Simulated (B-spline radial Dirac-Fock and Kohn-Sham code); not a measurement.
Scattering functions of Os⁺

System: Os⁺, configuration [Xe] 4f14 5d7 (not the ground configuration).

Method: relativistic Hartree-Fock (Dirac-Fock) wave functions, averaged over the configuration. Computed with a radial finite-basis atomic code. f₀ is the Fourier transform of the spherical electron density, S the Waller-Hartree incoherent function, and s = sin θ/λ. The electron scattering factor follows from the Mott-Bethe formula f_e = 0.023934 Å⁻¹·(Z − f₀)/s².

```csv
s (Å⁻¹),f₀,S,f_e (Å)
0,75.000,0.000,–
0.05,74.115,1.024,18.048
0.1,71.703,3.470,10.284
0.15,68.323,6.267,8.166
0.2,64.533,8.893,6.862
0.25,60.709,11.337,5.855
0.3,57.054,13.697,5.038
0.35,53.649,16.006,4.367
0.4,50.514,18.248,3.812
0.45,47.640,20.394,3.352
0.5,45.002,22.417,2.968
0.6,40.317,26.037,2.372
0.7,36.255,29.123,1.941
0.8,32.677,31.808,1.620
0.9,29.516,34.230,1.374
1,26.744,36.467,1.179
1.1,24.348,38.557,1.022
1.2,22.311,40.521,0.892
1.4,19.186,44.135,0.694
1.6,17.033,47.381,0.551
1.8,15.482,50.254,0.447
2,14.239,52.734,0.370
2.5,11.544,57.403,0.247
3,9.141,60.588,0.178
3.5,7.288,62.954,0.134
4,6.058,64.817,0.105
5,4.785,67.560,0.068
6,4.038,69.445,0.048
```

f₀ starts at the number of electrons, 75, and has fallen to half at s ≈ 0.67 Å⁻¹. The sum of ⟨r²⟩ over the electrons is 49.28 bohr². For an ion f_e diverges as s goes to zero, because of the net charge.
